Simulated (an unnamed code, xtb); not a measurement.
One start, two levels: C2H6Cl2Si (intended: SMILES ClC[SiH2]CCl), torsions set: Cl1-C2-Si3-C4 = 0 deg, C2-Si3-C4-Cl5 = -60 deg.

```xyz
11

Cl     1.6420    -0.4219     1.4874
C      0.6532    -1.3858     0.3668
Si    -0.4996    -0.2725    -0.5968
C     -0.2719     1.5155    -0.0989
Cl    -0.6156     1.7180     1.6342
H      0.0524    -2.1142     0.9490
H      1.3132    -1.9336    -0.3366
H     -0.1764    -0.3988    -2.0254
H     -1.8955    -0.6835    -0.3848
H     -0.9721     2.1472    -0.6832
H      0.7705     1.8295    -0.3119
```
Charge 0, spin multiplicity 1.

With GFN2-xTB (xtb 6.7.1) the first stationary point (minimum) lies 6.05 kcal/mol below the start; the intended bonds are there; point group C2.

What does PBE0/def2-TZVP, restricted in the unnamed code give from the same start?

The same connectivity: the first stationary point (minimum) lies 7.99 kcal/mol below the start; the intended bonds are there; point group C2.
Bond lengths (Å): Cl1–C2 1.787, C2–Si3 1.881, C2–H6 1.090, C2–H7 1.090, Si3–C4 1.881, Si3–H8 1.487, Si3–H9 1.487, C4–Cl5 1.787, C4–H10 1.090, C4–H11 1.090; angles (°): Cl1–C2–Si3 109.6, Cl1–C2–H6 107.5, Cl1–C2–H7 107.5, Si3–C2–H6 111.5, Si3–C2–H7 111.9, H6–C2–H7 108.6, C2–Si3–C4 109.8, C2–Si3–H8 109.3, C2–Si3–H9 109.2, C4–Si3–H8 109.2, C4–Si3–H9 109.3, H8–Si3–H9 110.1, Si3–C4–Cl5 109.6, Si3–C4–H10 111.9 (the first ones only).  Bonds are judged by distance (1.2 times the sum of covalent radii, 1.32 for bridging hydrogen, 1.5 where pieces are held stiffly; atoms across a flat four-ring of two O, N, S or halogen bridges, and doubly bridged s-block atoms, are not joined).
